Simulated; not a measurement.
Wavefunction ladder for CH₆N₂OSSi, SMILES `N[C@@H]1N[Si@@H](O)S1`

Z-matrix (Å, degrees):
```
C
N 1 1.437
S 1 1.914 2 98.2
N 1 1.413 2 112.5 3 -124.2
H 1 1.094 2 114.3 3 111.4
Si 2 1.709 1 103.6 3 0.5
H 2 1.006 1 118.4 3 174.2
H 4 1.011 1 112.4 2 -176.7
H 4 1.013 1 111.4 2 59.9
O 6 1.636 2 118.4 1 -118.3
H 6 1.478 2 117.4 1 118.9
H 10 0.960 6 116.4 2 54.8
```

Total charge 0; spin multiplicity 1. Geometry: relaxed with PBE0-D4/def2-TZVP. It is one conformer, not always the lowest. Frozen core, restricted reference. CBS rows extrapolate triple and quadruple zeta; past MP2 they add the triple-zeta difference.

| basis | HF (Eh) | MP2 corr. | CCSD corr. | (T) | CCSD(T) total |
| --- | --- | --- | --- | --- | --- |
| def2-TZVPP | -911.80202 | -1.11714 | -1.15399 | ? | ? |
| def2-QZVPP | ? | -1.20329 | – | – | – |
| CBS(def2) | -911.83762 | ? | ? | as TZ | ? |

**Question.** Fill in the withheld values. (Estimate.)

**Answer.** The calculation gave: def2-TZVPP (T): -0.05032; def2-TZVPP CCSD(T) total: -913.00633; def2-QZVPP HF (Eh): -911.83331; CBS(def2) MP2 corr.: -1.26710; CBS(def2) CCSD corr.: -1.30395; CBS(def2) CCSD(T) total: -913.19189.

Wall-clock times of runs on this molecule (12 atoms): PBE0-D4/def2-TZVPP single point, 2.7 s; MP2/def2-QZVPP single point, 4.9 s; CCSD(T)/def2-TZVPP single point, 6.5 s; PBE0-D4/def2-TZVP relaxation, 23 s. They ran on one NVIDIA H100 GPU, with 2 threads of AMD EPYC 7R13. The hosts and some GPUs were shared, so the times are rough. The program was a development build.
